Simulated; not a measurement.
A set of 12 reactions (hydrolysis), with CCSD(T)/CBS values in kJ/mol:

| reaction | ΔE |
| --- | --- |
| `[AlH2][NH][SiH2]Cl` + H₂O → `O[SiH2][NH][AlH2]` + HCl | 8.1 |
| `[CH3][W]([OH])(=[S])=[S]` + H₂O → `[OH][W]([OH])(=[S])=[S]` + CH₄ | -97.6 |
| `C[Si]N(C)C` + H₂O → `C[Si]O` + `CNC` | -7.8 |
| `F[CH](S)[AlH][SiH3]` + H₂O → `[OH][AlH][SiH3]` + `FCS` | -133.4 |
| `CC(F)(F)[SiH2]F` + H₂O → `O[SiH2]F` + `CC(F)F` | -143.2 |
| `C[S][Zn][S]C` + H₂O → `C[S][Zn][OH]` + CH₃SH | 48.3 |
| `[CH3][SnH]([NH2])[Cl]` + H₂O → `[CH3][SnH]([NH2])[OH]` + HCl | 73.2 |
| `[CH3][SnH2][CH]=O` + H₂O → `O=[CH][SnH2][OH]` + CH₄ | -34.6 |
| `O=C([SeH])O[SiH3]` + H₂O → `O=C(O)O[SiH3]` + H₂Se | -21.6 |
| `CC[SiH](F)I` + H₂O → `CCO` + `F[SiH2]I` | 97.7 |
| `[NH2][Ta]([NH2])(=[O])[F]` + H₂O → `[NH2][Ta](=[O])([OH])[F]` + NH₃ | -46.0 |
| `N/C=C/CBr` + H₂O → `O/C=C\CBr` + NH₃ | 21.6 |

Gas-phase electronic energies from the program, PBE0-D4/def2-TZVP geometries. CCSD(T)/CBS is the MP2 limit (def2-TZVPP, def2-QZVPP) plus CCSD(T) − MP2 in def2-TZVPP, frozen cores. This one scheme is used for every species. Double bonds are as drawn, so ΔE can hold a change between cis and trans. DFT in def2-TZVPP. B3LYP here is the variant with VWN-RPA as its local correlation; programs differ in this. def2 core potentials past Kr. For Br, I, Se, Sn, Ta, W outer-core shells are correlated without core-valence functions, which leaves a few kJ/mol of doubt a bond. Scalar relativity is left out up to krypton. Each species was taken in one conformer, which may not be the lowest. Close contacts that the SMILES don't draw, and that count in the energies: Al···S 2.55 Å in `F[CH](S)[AlH][SiH3]`.

Give the mean, mean absolute and largest difference (level minus CCSD(T)/CBS, kJ/mol) for: PBE-D4, PBE0-D4, B3LYP-D4, PBE, PBE0, B3LYP, HF/def2-TZVPP, MP2/def2-TZVPP, SCS-MP2/def2-TZVPP, HF/def2-QZVPP, MP2/def2-QZVPP, HF/CBS(def2), MP2/CBS(def2), CCSD/CBS(def2). (Best estimate.)

The calculation gave: 
| level | mean | mean absolute | largest |
| --- | --- | --- | --- |
| PBE-D4 | 0.7 | 5.6 | 16.8 |
| PBE0-D4 | 0.4 | 4.6 | 10.6 |
| B3LYP-D4 | -4.8 | 5.0 | -15.4 |
| PBE | -3.2 | 6.6 | -15.7 |
| PBE0 | -3.0 | 5.1 | -12.5 |
| B3LYP | -11.0 | 11.0 | -21.6 |
| HF/def2-TZVPP | -17.9 | 19.3 | -40.8 |
| MP2/def2-TZVPP | -0.8 | 3.1 | -8.1 |
| SCS-MP2/def2-TZVPP | -5.8 | 5.8 | -12.6 |
| HF/def2-QZVPP | -18.1 | 19.5 | -41.6 |
| MP2/def2-QZVPP | 1.3 | 3.0 | 6.8 |
| HF/CBS(def2) | -18.1 | 19.5 | -41.7 |
| MP2/CBS(def2) | 3.0 | 3.8 | 9.4 |
| CCSD/CBS(def2) | -2.0 | 2.7 | -7.2 |

The largest T1 diagnostic in the set is 0.023, for `[OH][W]([OH])(=[S])=[S]` (customary mark 0.02).

CCSD(T)/CBS is a level of theory with its own doubt, and the functionals carry their triple-zeta basis error, so these figures describe this set and don't rank the functionals.

Wall times of runs on species here (2 to 14 atoms): PBE-D4/def2-TZVPP single point (34 runs), 0.25 to 13 s each on 2 to 4 threads, plus one NVIDIA H100 GPU for one of the runs; B3LYP-D4/def2-TZVPP single point (34 runs), 0.25 to 8.5 s each on 2 to 4 threads, plus one NVIDIA H100 GPU for one of the runs; PBE0-D4/def2-TZVP relaxation (34 runs), 0.65 s to 2.4 min each on 2 to 4 threads, plus one NVIDIA H100 GPU for 3 of the runs; PBE0-D4/def2-TZVP vibrational analysis (27 runs), 0.8 s to 3.1 min each on 2 to 4 threads, plus one NVIDIA H100 GPU for 2 of the runs. They ran on various AMD EPYC, Arm Neoverse and Intel Xeon processors (where recorded). Some hosts and some GPUs were shared, so the times are rough. The program was a development build.
